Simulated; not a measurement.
Reactions of CH$_{3}$ClTe (`ClC[TeH]`).

Computed with an electronic-structure code on PBE0-D4/def2-TZVP structures; ΔE is electronic, products minus reactants. CBS: MP2 limit from def2 TZ/QZ plus the TZ coupled-cluster correction, frozen cores. This one scheme is used for every species. DFT in def2-TZVPP. Elements past krypton have def2 core potentials. For Ge, Te outer-core shells are correlated without core-valence functions, which leaves a few kJ/mol of doubt a bond. Scalar relativity is left out up to krypton. Each species was taken in one conformer, which may not be the lowest.

```tsv
reaction	CCSD/CBS(def2) (eV)	PBE-D4 (eV)	r2SCAN-D4 (eV)	CCSD(T)/CBS(def2) (eV)
`ClC[TeH]` + `[NH2][GeH3]` → `[NH2][GeH2][CH2]Cl` + H₂Te	-0.36	-0.34	-0.39	-0.35
`ClC[TeH]` + `Cl[SiH](Cl)Cl` → `Cl[Si](Cl)(Cl)[TeH]` + `CCl`	-1.04	-1.11	-1.10	-1.05
`ClC[TeH]` + `BN` → `BNC[TeH]` + HCl	-0.09	-0.12	-0.11	-0.10
`ClC[TeH]` + `C[SiH2]O` → `O[SiH2]C[TeH]` + `CCl`	-0.22	-0.21	-0.21	-0.23
`ClC[TeH]` + `N=C[SiH3]` → `N=C([SiH3])[TeH]` + `CCl`	-0.35	-0.50	-0.51	-0.39
`ClC[TeH]` + `[OH][GeH3]` → `[GeH3][O]C[TeH]` + HCl	0.18	0.14	0.13	0.17
`ClC[TeH]` + CH₃NH₂ → `NC[TeH]` + `CCl`	-0.11	-0.14	-0.14	-0.11
`ClC[TeH]` + `[NH2][AlH][SiH3]` → `[NH2][AlH][SiH2][TeH]` + `CCl`	-1.20	-1.22	-1.25	-1.20
`ClC[TeH]` + `CN[SiH3]` → `CN[SiH2]CCl` + H₂Te	-0.48	-0.50	-0.55	-0.47
```

Largest T1 diagnostic: 0.013, for `N=C([SiH3])[TeH]`.

Wall-clock times of runs on species here (2 to 13 atoms): PBE-D4/def2-TZVPP single point (22 runs), 0.25 to 4.6 s each; CCSD(T)/def2-TZVPP single point (22 runs), 0.25 s to 4.4 min each. They ran on 2 to 4 threads of various AMD EPYC, Arm Neoverse and Intel Xeon processors (where recorded). Some hosts were shared with other jobs. The program was a development build.
